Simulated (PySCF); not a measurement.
# Electron correlation in Po⁻ (polonium, charge -1)

[Xe] 4f14 5d10 6s2 6p5, 2P determinant. Computed with PySCF 2.14 in aug-cc-pVQZ-PP with one added diffuse shell each of s, p, d, f, g type with ECP60MDF (8s8p6d4f3g, 117 functions), with scalar relativity through the core potential. Frozen: 5s2 5p6 5d10; 7 electrons correlated.

MP2 pair energies summed by pair of shells (mhartree):

| pair | energy | share (%) |
| --- | --- | --- |
| 6p-6p | -69.93 | 60.1 |
| 6s-6p | -39.08 | 33.6 |
| 6s-6s | -7.30 | 6.3 |

Total MP2 correlation energy: -116.31 mhartree.

Same-spin part -25.21 and opposite-spin part -91.10 mhartree; SCS-MP2 scales them by 1/3 and 6/5 to -117.73 mhartree.
